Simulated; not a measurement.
Start from `B1COCO1` and change one atom or group to get `BC1BOCO1`.

PBE0-D4/def2-TZVP geometries, multiplicity 1.

```tsv
property	`B1COCO1`
HOMO energy (PBE0/def2-TZVPP) / eV	-7.63
LUMO energy (PBE/def2-TZVPP) / eV	-1.25
HOMO–LUMO gap (PBE0/def2-TZVPP) / eV	7.40
LUMO energy (B3LYP/def2-TZVPP) / eV	-0.50
size of the dipole moment (B3LYP/def2-TZVPP) / D	0.60
HOMO energy (B3LYP/def2-TZVPP) / eV	-7.41
```

(1) What does the change do to each property? (Estimate.)

## Answers

(1) Computed: 
```csv
property,`BC1BOCO1`,shift
HOMO energy (PBE0/def2-TZVPP) / eV,-7.73,-0.10
LUMO energy (PBE/def2-TZVPP) / eV,-2.46,-1.21
HOMO–LUMO gap (PBE0/def2-TZVPP) / eV,6.26,-1.14
LUMO energy (B3LYP/def2-TZVPP) / eV,-1.71,-1.21
size of the dipole moment (B3LYP/def2-TZVPP) / D,1.02,0.42
HOMO energy (B3LYP/def2-TZVPP) / eV,-7.50,-0.09
```

With PBE0 the HOMO falls by 0.10 eV and the LUMO falls by 1.23 eV, so the gap narrows by about 1.13 eV. PBE moves the HOMO by -0.15 eV and ωB97M-V by -0.08 eV. Dipoles are sizes alone; their direction can turn.

B3LYP here is the variant with VWN-RPA as its local correlation; programs differ in this.

Positive LUMOs are unbound, so they and the gaps depend on the basis.

Wall-clock times of runs on species here (10 to 12 atoms): PBE0-D4/def2-TZVPP single point (2 runs), 2.4 to 3.1 s each on 2 to 4 threads; PBE0-D4/def2-TZVP vibrational analysis, 2.1 min on 2 threads. They ran on Arm Neoverse V1 or Intel Xeon Platinum 8488C. The hosts were shared, so the times are rough. The program was a development build.
